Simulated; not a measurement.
Program: an electronic-structure code. Geometries: PBE0-D4/def2-TZVP. ΔE: electronic, gas phase. CBS: MP2 limit from def2 TZ/QZ plus the TZ coupled-cluster correction, frozen cores. This one scheme is used for every species. Functionals use def2-TZVPP. B3LYP here is the variant with VWN-RPA as its local correlation; programs differ in this. Each species was taken in one conformer, which may not be the lowest.

Reaction (substitution at a C–O bond): `NBOCCF` + H–F → `FCCF` + `NBO`

Q: Is it downhill or uphill in electronic energy at CCSD(T)/CBS, and by how much? (Estimate.)

A: The calculation gave: Uphill: ΔE = +6.5 kJ/mol.

Q: What do these levels give: ωB97X-V, ωB97M-V, B2PLYP, r2SCAN, B3LYP, MP2/def2-TZVPP, CCSD/def2-TZVPP, CCSD(T)/def2-TZVPP, HF/def2-QZVPP, MP2/def2-QZVPP, SCS-MP2/def2-QZVPP, CCSD/CBS(def2)? (An estimate is asked.)

A: The calculation gave: ωB97X-V -2.1, ωB97M-V -1.3, B2PLYP -2.8, r2SCAN -5.1, B3LYP -9.1, MP2/def2-TZVPP 9.2, CCSD/def2-TZVPP 3.1, CCSD(T)/def2-TZVPP 5.2, HF/def2-QZVPP -10.7, MP2/def2-QZVPP 10.1, SCS-MP2/def2-QZVPP 4.9, CCSD/CBS(def2) 4.5 kJ/mol.

Largest T1 diagnostic among the species: 0.012.

The D4 term adds +7.6 kJ/mol with B3LYP and +4.5 kJ/mol with PBE0; it sums over pairs of atoms, weighted by their polarisabilities, and B3LYP, whose exchange is more repulsive, gets the larger term. In def2-TZVPP, CCSD(T) changes the Hartree–Fock value by +16.1 kJ/mol (the triples alone add +2.1 kJ/mol) and MP2 changes it by +20.1 kJ/mol.

Wall times of runs on species here (2 to 13 atoms): PBE0-D4/def2-TZVPP single point (4 runs), 0.15 to 2.5 s each; PBE0-D4/def2-TZVP vibrational analysis (3 runs), 1.2 to 62 s each. They ran on 2 to 4 threads of Arm Neoverse V2 (where recorded). Some hosts were shared with other jobs. The program was a development build.
